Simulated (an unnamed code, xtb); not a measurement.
One start, two levels: Al(Me)(OSiH3)2, ligands placed rigidly round Al1: trigonal planar.

```xyz
15

Al    -0.0157     0.3791    -0.3117
C     -0.1204     1.8387    -1.6514
H      0.8696     2.1800    -1.9536
H     -0.6713     2.6922    -1.2542
H     -0.6512     1.5124    -2.5465
O     -1.3536     0.0116     0.6371
Si    -2.6425    -0.4053     1.5350
H     -2.1513    -0.6787     2.8875
H     -3.2666    -1.5869     0.9388
H     -3.5460     0.7483     1.5062
O      1.4111    -0.4900    -0.1254
Si     2.7627    -1.3782     0.0498
H      2.6063    -2.1749     1.2691
H      3.8764    -0.4308     0.1642
H      2.8927    -2.2174    -1.1449
```
Charge 0, spin multiplicity 1.

With GFN2-xTB (xtb) the first stationary point (not proven a minimum (small imaginary modes left: 12i cm⁻¹)) lies 0.004 eV below the start; the intended bonds are there, in a shape that is trigonal planar; point group C1.

Question: What does PBE0/def2-TZVP, restricted in the unnamed code give from the same start?

Answer: The same connectivity: the first stationary point (very flat minimum (lowest mode 6 cm⁻¹; its symmetry is not resolved)) lies 0.120 eV below the start; the intended bonds are there, in a shape that is trigonal planar; point group C1.
Bonds (Å): Al1–C2 1.934, Al1–O6 1.683, Al1–O11 1.683, C2–H3 1.092, C2–H4 1.092, C2–H5 1.095, O6–Si7 1.622, Si7–H8 1.488, Si7–H9 1.488, Si7–H10 1.488, O11–Si12 1.623, Si12–H13 1.488, Si12–H14 1.488, Si12–H15 1.488; angles (°): C2–Al1–O6 120.9, C2–Al1–O11 120.9, O6–Al1–O11 118.3, Al1–C2–H3 111.7, Al1–C2–H4 111.6, Al1–C2–H5 110.4, H3–C2–H4 108.7, H3–C2–H5 107.2, H4–C2–H5 107.1, Al1–O6–Si7 169.4, O6–Si7–H8 110.8, O6–Si7–H9 110.1, O6–Si7–H10 110.0, H8–Si7–H9 108.6 (the first ones only).  Bonds are judged by distance (1.2 times the sum of covalent radii, 1.32 for bridging hydrogen, 1.5 where pieces are held stiffly; atoms across a flat four-ring of two O, N, S or halogen bridges, and doubly bridged s-block atoms, are not joined).
